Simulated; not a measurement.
Program: an electronic-structure code.

Input:

```yaml
crystal:
  periodic: [false, false, false]
  atoms:
    - { symbol: C, position_ang: [0.466967, -2.381152, -0.458537] }
    - { symbol: C, position_ang: [1.276488, -1.065427, -0.532403] }
    - { symbol: Si, position_ang: [0.568693, 0.3187, 0.544529] }
    - { symbol: O, position_ang: [1.437931, 1.751994, 0.369286] }
    - { symbol: C, position_ang: [-1.19735, 0.85162, -0.002866] }
    - { symbol: "N", position_ang: [-1.344602, 2.28192, 0.394107] }
    - { symbol: H, position_ang: [0.407171, -2.766133, 0.581014] }
    - { symbol: H, position_ang: [0.920971, -3.181585, -1.078563] }
    - { symbol: H, position_ang: [-0.57539, -2.243803, -0.81566] }
    - { symbol: H, position_ang: [1.327986, -0.692664, -1.578749] }
    - { symbol: H, position_ang: [2.329919, -1.242822, -0.223204] }
    - { symbol: H, position_ang: [0.541054, -0.144485, 1.981496] }
    - { symbol: H, position_ang: [0.748645, 2.461958, 0.307726] }
    - { symbol: H, position_ang: [-1.212778, 0.804416, -1.113628] }
    - { symbol: H, position_ang: [-2.015663, 0.179147, 0.349772] }
    - { symbol: H, position_ang: [-2.143798, 2.720025, -0.084573] }
    - { symbol: H, position_ang: [-1.555243, 2.347991, 1.400354] }
basis:
  gaussian: { orbitals: def2-SVP }
hamiltonian:
  xc: blyp
  dispersion: d4
neb:
  order_check: false
  images: 7
  f_tol: 0.05
  max_iterations: 8
  initial_path: idpp
  spring: { min: 2.0, max: 10.0 }
  final_atoms:
    - { symbol: C, position_ang: [0.48824945, -2.33275271, -0.35851048] }
    - { symbol: C, position_ang: [1.20316728, -0.97547128, -0.55885089] }
    - { symbol: Si, position_ang: [0.3949474, 0.46231839, 0.38641508] }
    - { symbol: O, position_ang: [1.17746748, 1.93891401, 0.08222236] }
    - { symbol: C, position_ang: [-1.39458523, 0.82383851, -0.14614187] }
    - { symbol: "N", position_ang: [-1.97346702, 2.05196997, 0.46330884] }
    - { symbol: H, position_ang: [0.45179518, -2.62107436, 0.71305376] }
    - { symbol: H, position_ang: [0.9997102, -3.15412273, -0.90167936] }
    - { symbol: H, position_ang: [-0.55917821, -2.30127793, -0.72400051] }
    - { symbol: H, position_ang: [1.22698499, -0.70330692, -1.63715541] }
    - { symbol: H, position_ang: [2.26864195, -1.05492808, -0.24632292] }
    - { symbol: H, position_ang: [0.43353945, 0.16251234, 1.86914316] }
    - { symbol: H, position_ang: [2.06212701, 2.04921284, 0.47304041] }
    - { symbol: H, position_ang: [-1.42716822, 0.92737945, -1.25427142] }
    - { symbol: H, position_ang: [-2.05508681, -0.04073004, 0.082908] }
    - { symbol: H, position_ang: [-1.31418815, 2.82948598, 0.30938701] }
    - { symbol: H, position_ang: [3.99804423, 7.93773254, 7.48755523] }
```

Run as:

```bash
$ dft run input.yaml --threads 2 --pin off --max-ram 3072MiB --backend cpu --events-out ev --progress --plain --runs-dir out
```

Task: What happens when this is run, and what is wrong with the input?

Result: One atom of the last end point was typed 6 Å (or 6 cell lengths) along each axis away from where it belongs. The program accepted the input, but its numbers aren't properties of this system. The calculation hadn't finished when its time ran out.

```
NEB end point (image 0): max|allowed force component| = 1.261e-2 eV/Å (the criterion of neb.relax_end_points is 1.000e-2)
WARN: NEB end point (image 8): max|allowed force component| = 1.854e0 eV/Å (the criterion of neb.relax_end_points is 1.000e-2). That is over neb.f_tol: it is no minimum, so the barrier can be far off. Relax it first
NEB iter   1: max|band force component| = 6.400e0 eV/Å  barrier→ = 6.0302 eV  barrier← = 0.1233 eV  Δτ_max = 0.1940 Å  (807 SCF iters)
NEB iter   2: max|band force component| = 1.506e0 eV/Å  barrier→ = 5.9070 eV  barrier← = 0.0000 eV  Δτ_max = 0.2000 Å  (445 SCF iters)
NEB iter   3: max|band force component| = 5.037e-1 eV/Å  barrier→ = 5.9070 eV  barrier← = 0.0000 eV  Δτ_max = 0.1968 Å  (407 SCF iters)
Error: SIGTERM received: run cancelled behind 430 evaluations of the mean field
```

The BLYP-D4/def2-SVP path search behind this (17 atoms in its input) was stopped at its time limit after 90 s of wall time on 2 threads of Intel Xeon Platinum 8488C (Sapphire Rapids), with a peak memory of 0.35 GiB. The host was shared, so the time is rough. The program was a development build.
